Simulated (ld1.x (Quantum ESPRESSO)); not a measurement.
**Ba (Z = 56): RRKJ pseudisation with LDA (PZ), scalar-relativistic reference atom.**

The input file (ld1.x (Quantum ESPRESSO) 7.5):

```
&input
   title='Ba', zed=56., rel=1, dft='PZ', iswitch=3,
   config='[Xe] 5d0 6s2 6p0',
   nld=3, rlderiv=4.05, eminld=-4.0, emaxld=5.0, deld=0.02
 /
 &inputp
   pseudotype=2, tm=.false., lloc=0,
   nlcc=.true., new_core_ps=.true., rcore=0.90,
   file_pseudopw='Ba.UPF', file_wfcaegen='ae.wfc', file_wfcncgen='nc.wfc', file_beta='beta', file_chi='chi'
 /
3
5P  2  1   6.00   0.00  1.75  1.75  0.0
5D  3  2   0.00   0.00  3.75  3.75  0.0
5S  1  0   2.00   0.00  2.20  2.20  0.0
 &test
   configts(1)='5s2 5p6 5d0 6s2 6p0'
 /
```

Command:

```bash
ld1.x < Ba.in > Ba.out
```

The program printed (shortened: banner, matrices, multipoles, cross overlaps and the repeated all-electron block are left out):

```
[... start of the log left out ...]
     s(2S/2S) =  1.000000  <r> =   0.1098  <r2> =    0.0142  r(max) =   0.0930
     s(2P/2P) =  1.000000  <r> =   0.0962  <r2> =    0.0113  r(max) =   0.0742
     s(3S/3S) =  1.000000  <r> =   0.2924  <r2> =    0.0977  r(max) =   0.2657
     s(3P/3P) =  1.000000  <r> =   0.2903  <r2> =    0.0977  r(max) =   0.2624
     s(4S/4S) =  1.000000  <r> =   0.6742  <r2> =    0.5132  r(max) =   0.6217
     s(4P/4P) =  1.000000  <r> =   0.7160  <r2> =    0.5833  r(max) =   0.6535
     s(3D/3D) =  1.000000  <r> =   0.2667  <r2> =    0.0840  r(max) =   0.2148
     s(5S/5S) =  1.000000  <r> =   1.6354  <r2> =    3.0102  r(max) =   1.4728
     s(5P/5P) =  1.000000  <r> =   1.9218  <r2> =    4.1998  r(max) =   1.6689
     s(4D/4D) =  1.000000  <r> =   0.8010  <r2> =    0.7458  r(max) =   0.6957
     s(5D/5D) =  1.000000  <r> =   3.5265  <r2> =   15.1818  r(max) =   2.5210
     s(6S/6S) =  1.000000  <r> =   4.7186  <r2> =   25.1933  r(max) =   4.0538
     s(6P/6P) =  1.000000  <r> =   6.3560  <r2> =   46.0110  r(max) =   5.4040

     ------------------------ End of All-electron run ------------------------

     --------------------- Generating NC pseudopotential ---------------------

      Generating local pot.: lloc=0, matching radius rcloc =   2.2000

      Computing core charge for nlcc:

       r > 0.90 : true rho core
      Core charge pseudized with two Bessel functions
      Integrated core pseudo-charge :  28.54

      Wfc   5P  rcut= 1.733  Estimated cut-off energy=       58.09 Ry
     l=   1 Node at 0.43263897
      This function has    1 nodes for 0 < r <    1.733

 %%%%%%%%%%%%%%%%%%%%%%%%%%%%%%%%%%%%%%%%%%%%%%%%%%%%%%%%%%%%%%%%%%%%%%%%%%%%%%
     Error in routine compute_phi (1):
     phi has nodes before r_c
 %%%%%%%%%%%%%%%%%%%%%%%%%%%%%%%%%%%%%%%%%%%%%%%%%%%%%%%%%%%%%%%%%%%%%%%%%%%%%%

     stopping ...
```

The run stopped because the RRKJ expansion in Bessel functions gave a pseudo-wave with a node inside its radius.

The run took about 0.65 s on one core of a shared server CPU.
